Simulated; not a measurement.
C7H8O, charge +1, doublet, geometry from GFN2-xTB (a state made from the parent by changing its charge; the spin is typed, not shown lowest). Base run: R2SCAN/3-21G.

Geometry (Å):
```xyz
16

C     -2.7999     0.2209    -0.1526
O     -1.6516    -0.4288    -0.6406
C     -0.4420    -0.1710    -0.2268
C      0.5959    -0.9404    -0.8472
C      1.9030    -0.7499    -0.4868
C      2.2281     0.1995     0.4910
C      1.2209     0.9614     1.1081
C     -0.0952     0.7897     0.7650
H     -3.6426    -0.2125    -0.6908
H     -2.9269     0.0573     0.9227
H     -2.7601     1.2994    -0.3386
H      0.3063    -1.6619    -1.5960
H      2.6843    -1.3293    -0.9540
H      3.2594     0.3491     0.7746
H      1.4903     1.6882     1.8594
H     -0.8620     1.3790     1.2439
```
Charge +1, spin multiplicity 2.
Orbitals are unrestricted.
All else is at the program's defaults.
Base energy -344.37644 Eh.

Each row names what was changed in the base input (with any setting that the change needs).

```tsv
change	ΔE vs base (kcal/mol)	<S^2>
base	0.000	0.766
charge = 3; multiplicity = 2; reference = restricted open-shell	?	0.750
charge = 2; multiplicity = 1	333.1	0.000
charge = 2; multiplicity = 3	?	?
charge = 1; multiplicity = 4; reference = restricted open-shell	108.6	3.750
charge = 2; multiplicity = 3; reference = restricted open-shell	343.1	2.000
charge = 1; multiplicity = 4	106.0	3.768
charge = 1; multiplicity = 6	237.0	8.764
reference = restricted open-shell	1.09	0.750
charge = 0; multiplicity = 1	?	0.000
charge = 3; multiplicity = 2	809.8	0.775
```

### Question
Some entries are withheld; supply them.

### Answer

- charge = 3; multiplicity = 2; reference = restricted open-shell, ΔE vs base (kcal/mol): 811.4
- charge = 2; multiplicity = 3, ΔE vs base (kcal/mol): 341.6
- charge = 2; multiplicity = 3, <S^2>: 2.012
- charge = 0; multiplicity = 1, ΔE vs base (kcal/mol): -179.4

All states are at the same geometry, so the differences are vertical. Another spin state of an ion may lie lower. Anions depend strongly on diffuse functions, and one that lies above the neutral species isn't bound at this level. A row whose <S^2> is well above S(S+1) is a mixture of spin states.
